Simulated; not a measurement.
Reactions of `S[SiH2][CH2][GaH2]`.

Program: an electronic-structure code. Geometries: PBE0-D4/def2-TZVP. ΔE: electronic, gas phase. CCSD(T)/CBS is the MP2 limit (def2-TZVPP, def2-QZVPP) plus CCSD(T) − MP2 in def2-TZVPP, frozen cores. This one scheme is used for every species. DFT in def2-TZVPP. For Ga outer-core shells are correlated without core-valence functions, which leaves a few kJ/mol of doubt a bond. Scalar relativity is left out up to krypton. Each species was taken in one conformer, which may not be the lowest. Close contacts that the SMILES don't draw, and that count in the energies: Ga···Cl 2.78 Å in `Cl[SiH2][CH2][GaH2]`; S···Ga 2.84 Å in `[CH3][GaH][SiH2]S`; Ga···S 2.62 Å in `S[CH2][GaH2]`.

| reaction | CCSD/CBS(def2) (kcal/mol) | PBE-D4 (kcal/mol) |
| --- | --- | --- |
| `S[SiH2][CH2][GaH2]` + CH₄ → `C[SiH2][CH2][GaH2]` + H₂S | 15.7 | 16.6 |
| `S[SiH2][CH2][GaH2]` → `C[SiH2][S][GaH2]` | -25.4 | -26.2 |
| `S[SiH2][CH2][GaH2]` + NH₃ → `N[SiH2][CH2][GaH2]` + H₂S | 2.9 | 5.3 |
| `S[SiH2][CH2][GaH2]` + HCl → `Cl[SiH2][CH2][GaH2]` + H₂S | -12.2 | -11.7 |
| `S[SiH2][CH2][GaH2]` + `C[O][GaH][CH3]` → `[CH3][GaH][SiH2]S` + `CO[CH2][GaH2]` | 42.3 | 35.6 |
| `S[SiH2][CH2][GaH2]` + H₂ → `[SiH3][CH2][GaH2]` + H₂S | 9.1 | 11.2 |
| `S[SiH2][CH2][GaH2]` + `BC` → `CB[CH2][GaH2]` + `[SiH3]S` | -5.1 | -6.8 |
| `S[SiH2][CH2][GaH2]` + SiH₄ → `[SiH3][SiH2][CH2][GaH2]` + H₂S | 14.6 | 11.9 |
| `S[SiH2][CH2][GaH2]` → `S[CH2][GaH2]` + `[SiH2]` | 83.5 | 83.1 |
| `S[SiH2][CH2][GaH2]` + H₂O → `O[CH2][GaH2]` + `[SiH3]S` | 33.7 | 32.0 |

**Question.** Give the CCSD(T)/CBS values in the same order. (Best estimate.)

**Answer.** The program gave: 16.0, -25.6, 3.5, -12.3, 41.8, 10.3, -5.3, 14.5, 83.9, 34.4 kcal/mol.

Largest T1 diagnostic: 0.014, for `[SiH2]`.

Wall times of runs on species here (2 to 13 atoms): PBE-D4/def2-TZVPP single point (23 runs), 0.1 to 4.7 s each on 2 to 4 threads; PBE0-D4/def2-TZVP vibrational analysis (19 runs), 0.15 s to 3.8 min each on 2 to 4 threads, plus one NVIDIA H100 GPU for one of the runs. They ran on various AMD EPYC, Arm Neoverse and Intel Xeon processors (where recorded). Some hosts and some GPUs were shared with other jobs. The program was a development build.
